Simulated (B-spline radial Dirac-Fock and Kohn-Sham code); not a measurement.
**Auger decay of the N7 hole in Ra**

System: neutral radium, [Rn] 7s2.

The computed values come from a radial atomic solver: one-electron (LDA, Dirac) transition rates at Dirac-Fock energies. Kinetic energies are configuration averages from the vacuum level; the two-hole energies are estimated from single-hole states.

| transition | kinetic energy (eV) | width (meV) | share (%) |
| --- | --- | --- | --- |
| N7-O3O4 | 22.47 | 9.58 | 8.3 |
| N7-O2P1 | 25.59 | 0.557 | 0.5 |
| N7-O3O5 | 29.35 | 30.5 | 26.4 |
| N7-O2P3 | 51.20 | 1.12 | 1.0 |
| N7-O3P1 | 64.62 | 5.11 | 4.4 |
| N7-O3P2 | 83.28 | 1.79 | 1.5 |
| N7-O3P3 | 90.26 | 6.23 | 5.4 |
| N7-O3Q1 | 108.8 | 0.707 | 0.6 |
| N7-O4O4 | 111.0 | 1.72 | 1.5 |
| N7-O4O5 | 116.5 | 20.0 | 17.3 |
| N7-O5O5 | 122.5 | 20.7 | 17.9 |
| N7-O5P1 | 158.1 | 1.77 | 1.5 |
| N7-O4P2 | 171.3 | 0.503 | 0.4 |
| N7-O5P2 | 176.7 | 1.73 | 1.5 |
| N7-O4P3 | 177.9 | 3.55 | 3.1 |
| N7-O5P3 | 183.6 | 7.92 | 6.8 |

The listed channels hold 98 % of the non-radiative rate. Summed by principal shells, of 0.116 eV in all: NOO 71.3 %, NOP 26.7 %, NOQ 1.3 %, NPP 0.6 %.
